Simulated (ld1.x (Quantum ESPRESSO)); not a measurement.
**Logarithmic derivatives: iron, PAW**

```json
{
  "Element": "iron (Fe)",
  "Generator": "ld1.x (Quantum ESPRESSO) 7.5",
  "Type": "PAW",
  "Functional": "PBE",
  "Relativity": "scalar-relativistic",
  "Frozen core": "[Ne] 3s2",
  "Valence charge": "14",
  "Reference configuration": "3p6 3d6 4s0 4p0 (charge +2)",
  "Partial waves": "4s (bound, empty): rcut 1.85, rcutus 2.40 bohr; 4s channel at -0.7 Ry: rcut 1.85, rcutus 2.40 bohr; 3p (bound): rcut 1.40, rcutus 1.60 bohr; 4p (bound, empty): rcut 1.40, rcutus 1.60 bohr; 3d (bound): rcut 0.90, rcutus 1.10 bohr; 3d channel at -0.8 Ry: rcut 0.90, rcutus 1.10 bohr",
  "Local potential": "all-electron potential smoothed inside 2.30 bohr (lloc = -1)",
  "Core correction": "a·sin(br)/r model core, default radius (ld1.x builds one for every PAW set, though the input has nlcc=.false.)",
  "Augmentation charge": "PSQ, inside the norm-conserving radii"
}
```

The phase is arctan(r·u′/u) with u = r·R(r), unwrapped; energies in Ry, scanned from -8 to 5 Ry. A pole is an energy at which the radial function vanishes at the test radius. The pseudo phase is shifted by a multiple of π to meet the all-electron one at the reference energy, and phase errors are pseudo minus all-electron; the curves can meet again beyond the range given. Levels narrower than the energy grid can be missing from the lists of poles.

For each channel, where are the poles, and over which energies does the pseudopotential scatter like the atom?

```tsv
channel	radius (bohr)	reference energy (Ry)	poles, all-electron	poles, pseudo	unbroken range about the reference energy with phases within 0.05 rad	phase error 1 Ry above the reference energy (rad)
s	2.61	-1.48	0.14	0.14, 3.95	below 2.4	-0.000
p	2.61	-1.05	-5.76, 1.14	-5.76, 1.14	below 4.1	+0.000
d	2.61	-1.89	-1.78, 2.85	-1.78, 2.89	the whole range	-0.000
```

Phases in the d channel:

```tsv
E (Ry)	all-electron	pseudo
-8.00	1.426	1.426
-7.52	1.421	1.421
-7.04	1.415	1.415
-6.56	1.409	1.409
-6.08	1.401	1.401
-5.60	1.392	1.392
-5.12	1.382	1.382
-4.64	1.369	1.369
-4.16	1.354	1.354
-3.68	1.334	1.334
-3.20	1.305	1.305
-2.72	1.256	1.256
-2.24	1.106	1.106
-1.76	-1.609	-1.609
-1.28	-1.856	-1.856
-0.80	-1.988	-1.988
-0.32	-2.208	-2.208
0.16	-2.774	-2.773
0.64	-3.816	-3.813
1.12	-4.321	-4.319
1.60	-4.515	-4.513
2.08	-4.616	-4.613
2.56	-4.681	-4.678
3.04	-4.731	-4.727
3.52	-4.776	-4.769
4.00	-4.821	-4.811
4.48	-4.876	-4.859
4.96	-4.955	-4.923
```

Cost: the calculation behind this took 0.72 s (wall time) on one thread (processor not recorded).
